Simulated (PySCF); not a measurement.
An unknown gives this computed stick spectrum. Level of theory: TDDFT CAM-B3LYP/def2-SVPD, vertical, gas phase, core orbitals frozen in the response in PySCF 2.14.0, density-fitted response routines. Geometries: PBE0-D3(BJ)/def2-SVP, one conformer each.

```csv
state,E (eV),f,"main configurations (H = HOMO, L = LUMO)"
S1,7.48,0.371,H→L (96%)
S2,7.95,0.019,"H→L+2 (65%), H→L+1 (26%)"
S3,8.03,0.018,"H→L+1 (62%), H→L+2 (22%)"
S4,8.44,0.0026,"H-1→L (80%), H-2→L (14%)"
S5,8.79,0.0061,H→L+3 (80%)
S6,8.90,0.0028,"H-2→L (76%), H-1→L (13%)"
S7,9.17,0.010,H→L+4 (76%)
S8,9.73,0.013,"H→L+5 (65%), H→L+6 (18%)"
S9,9.95,0.018,"H-1→L+1 (66%), H-1→L+2 (12%)"
S10,10.25,0.025,"H→L+6 (53%), H→L+5 (17%), H→L+7 (16%)"
```

Problem. Which candidate is it?
A. `F/C=C(\F)CF`
B. `F[SiH2]C1CC1`
C. `C=C[SiH2]CF`
D. `F/C=C/C(F)F`
E. `C[Si@@H]1C[C@@H]1F`

Solution. D. Its S1 lies at 7.48 eV; the nearest of the others has S1 at 7.76 eV. S1 is HOMO→LUMO (96%). Löwdin shares by element: HOMO carbon 74%, fluorine 16% or more; LUMO carbon 70%, fluorine 8% or more (atoms not listed hold the other 21%). At the same level the other candidates give, for their lowest levels:
- `F/C=C(\F)CF`: 6.51 eV (f 0.011); 7.31 eV (f 0.005); 7.62 eV (f 0.421); 7.98 eV (f 0.007); 8.94 eV (f 0.008); T1 4.42 eV; HOMO -8.99, LUMO 1.20 eV
- `F[SiH2]C1CC1`: 7.76 eV (f 0.007); 8.12 eV (f 0.037); 8.25 eV (f 0.006); 8.41 eV (f 0.012); 8.55 eV (f 0.043); T1 7.43 eV; HOMO -9.95, LUMO 1.10 eV
- `C[Si@@H]1C[C@@H]1F`: 6.15 eV (f 0.007); 6.60 eV (f 0.164); 6.70 eV (f 0.021); 7.08 eV (f 0.002); 7.27 eV (f 0.012); T1 5.24 eV; HOMO -8.12, LUMO 1.12 eV
- `C=C[SiH2]CF`: 6.74 eV (f 0.007); 7.09 eV (f 0.425); 7.60 eV (f 0.026); 7.79 eV (f 0.037); 7.93 eV (f 0.013); T1 4.21 eV; HOMO -9.30, LUMO 0.52 eV

Shape of the structure used: `[F:1]/[CH:2]=[CH:3]/[CH:4]([F:5])[F:6]`: C2–C3–C4–F5 -122°.
Triplets come from the Tamm–Dancoff approximation.

Time and hardware: 5 timed runs behind this (TDDFT CAM-B3LYP/def2-SVPD; inputs of 9 to 12 atoms) needed 36 s to 1.8 min of wall time each (median 45 s), on one thread of Arm Neoverse N1 or Arm Neoverse V1 (where recorded). Some hosts were shared with other jobs, which can slow a run.
